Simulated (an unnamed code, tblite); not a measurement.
Cost and result up the ladder for (CuOtBu)3 ring (C₁₂H₂₇Cu₃O₃) (45 atoms). The state is a singlet with charge 0. Geometry: PBE-D4/def2-SVP.

| atom | x (Å) | y (Å) | z (Å) |
| --- | --- | --- | --- |
| Cu1 | 0.338 | 1.371 | -0.343 |
| O2 | 0.312 | 1.541 | 1.562 |
| C3 | 1.529 | 1.710 | 2.305 |
| C4 | 2.140 | 3.052 | 1.877 |
| C5 | 1.152 | 1.722 | 3.792 |
| C6 | 2.498 | 0.556 | 2.005 |
| Cu7 | -0.507 | -0.179 | 1.386 |
| O8 | -1.233 | -1.738 | 0.550 |
| C9 | -2.598 | -2.127 | 0.777 |
| C10 | -2.697 | -2.605 | 2.232 |
| C11 | -3.533 | -0.933 | 0.536 |
| C12 | -2.912 | -3.265 | -0.204 |
| Cu13 | -0.759 | -0.738 | -1.010 |
| O14 | -0.101 | 0.702 | -2.081 |
| C15 | 0.912 | 0.493 | -3.077 |
| C16 | 1.256 | 1.868 | -3.665 |
| C17 | 0.316 | -0.433 | -4.147 |
| C18 | 2.154 | -0.147 | -2.440 |
| H19 | 2.364 | 3.028 | 0.789 |
| H20 | 1.422 | 3.875 | 2.061 |
| H21 | 3.080 | 3.272 | 2.423 |
| H22 | 2.040 | 1.868 | 4.441 |
| H23 | 0.425 | 2.533 | 3.996 |
| H24 | 0.676 | 0.757 | 4.064 |
| H25 | 2.028 | -0.413 | 2.281 |
| H26 | 3.451 | 0.652 | 2.565 |
| H27 | 2.732 | 0.523 | 0.920 |
| H28 | -1.992 | -3.441 | 2.409 |
| H29 | -3.722 | -2.945 | 2.486 |
| H30 | -2.425 | -1.774 | 2.917 |
| H31 | -3.424 | -0.570 | -0.509 |
| H32 | -3.268 | -0.097 | 1.218 |
| H33 | -4.599 | -1.194 | 0.703 |
| H34 | -3.949 | -3.638 | -0.085 |
| H35 | -2.211 | -4.108 | -0.049 |
| H36 | -2.788 | -2.902 | -1.246 |
| H37 | 2.029 | 1.796 | -4.457 |
| H38 | 1.639 | 2.532 | -2.861 |
| H39 | 0.350 | 2.339 | -4.094 |
| H40 | -0.604 | 0.016 | -4.570 |
| H41 | 1.031 | -0.624 | -4.973 |
| H42 | 0.044 | -1.407 | -3.687 |
| H43 | 2.561 | 0.523 | -1.652 |
| H44 | 1.885 | -1.113 | -1.962 |
| H45 | 2.957 | -0.336 | -3.183 |

The unnamed code on 2 threads of AMD EPYC 7R13 on a shared host and a share (18 GiB) of an NVIDIA H100 80GB HBM3; xTB runs through tblite. Times are rough, summed over both states, and most runs start from the orbitals of an earlier one. PBE0-D4/def2-TZVP serves as the yardstick here, not as an exact answer. The other state is a doublet.

The xTB rows come from tblite. Single mean-field runs in def2-TZVP are fitted with def2-universal-jkfit. HOMO above LUMO, or a gap near zero within one spin, warns that the state may not be the lowest or that an electron is smeared out.

Raw xTB energies of ions are shifted by several eV.

| level | functions | wall time |
| --- | --- | --- |
| GFN2-xTB | 114 | – |
| GFN1-xTB | 141 | – |
| BHLYP-D4/def2-TZVP | 762 | 30 s |
| PBE0-D4/def2-TZVP (with forces) | 762 | 45 s |
| PBE-D4/def2-TZVP (with forces) | 762 | 52 s |

Problem. Estimate what each level gives for the vertical IE (eV).

Solution. 
| level | vertical IE (eV) | difference from PBE0-D4/def2-TZVP (eV) | remarks |
| --- | --- | --- | --- |
| GFN2-xTB | 11.24 | 3.98 | – |
| GFN1-xTB | 12.06 | 4.80 | – |
| BHLYP-D4/def2-TZVP | 7.42 | 0.15 | spin-contaminated (⟨S²⟩ 0.87) (+1 doublet) |
| PBE0-D4/def2-TZVP (with forces) | 7.26 | 0.00 | – |
| PBE-D4/def2-TZVP (with forces) | 6.88 | -0.39 | gap within one spin near zero (+1 doublet) |
